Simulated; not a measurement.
Two structures, one formula

The two ends of one reaction step of CH$_{6}$ClFGe, closed shell (PBE0-D4/def2-TZVP).

A:

```tsv
atom	x (Å)	y (Å)	z (Å)
Ge1	-0.6224	0.2106	-0.9648
F2	0.7294	1.3417	-0.8032
H3	-0.5804	-0.2091	-2.4408
H4	-1.8635	1.0509	-0.6341
C5	-0.2636	-1.2149	0.2885
H6	1.4445	1.6427	0.8528
Cl7	1.7401	1.6460	2.1132
H8	-0.1830	-0.8086	1.2971
H9	-1.0724	-1.9476	0.2617
H10	0.6717	-1.7117	0.0296
```

B:

Ge1  (-1.013, 0.490, -0.174)
F2  (2.564, 0.560, -0.615)
H3  (-1.010, 0.782, -1.679)
H4  (-2.397, 0.728, 0.445)
C5  (-0.211, -1.204, 0.304)
H6  (2.006, 1.157, -0.163)
Cl7  (0.242, 2.061, 0.706)
H8  (-0.181, -1.307, 1.388)
H9  (-0.803, -2.019, -0.116)
H10  (0.803, -1.248, -0.094)
(Å)

Basis: def2-TZVPP; cores frozen in the correlated methods. Filled d shells of the heavier atoms are correlated. The def2 sets are not built for correlating such inner shells, so the correlated values are less sure here. B3LYP uses VWN-RPA correlation.

Problem. Which structure is lower at CCSD(T), and by how much? (Judge from chemistry; the value comes from the calculation.)

Solution. The calculation gives: B, by 15.8 kJ/mol (electronic energy, against the other). By their contacts, A is a complex of CH₅FGe ([CH3][GeH2][F]) + HCl and B is a complex of CH₅ClGe ([CH3][GeH2][Cl]) + HF.

All methods give the same order:

```csv
method,E(B) − E(A) (kJ/mol)
SPW92,-22.0
PBE-D4,-20.8
BLYP-D4,-12.8
r2SCAN-D4,-15.9
B97M-V,-10.2
PBE0-D4,-23.2
B3LYP-D4,-14.8
r2SCAN0-D4,-19.7
BHLYP-D4,-15.4
CAM-B3LYP-D4,-10.0
wB97X-V,-13.8
wB97M-V,-17.0
B2PLYP,-13.3
PBE-QIDH,-21.9
RPA on PBE,-11.6
HF,-9.0
MP2,-20.2
CCSD,-14.7
CCSD(T),-15.8
```

The T1 diagnostic stays at or below 0.011.

Labels in which every atom is bracketed show which atoms are joined, not bond orders.

For scale, one of the runs: CCSD(T)/def2-TZVPP, 236 basis functions, launched by `dft run in.yaml --threads 8 --pin off --events-out ev --progress --plain --max-ram 19148MiB`. The run took 22 s on 8 CPU threads of an Intel Xeon 6975P-C (shared host), with 4.9 GiB of host memory at its peak.
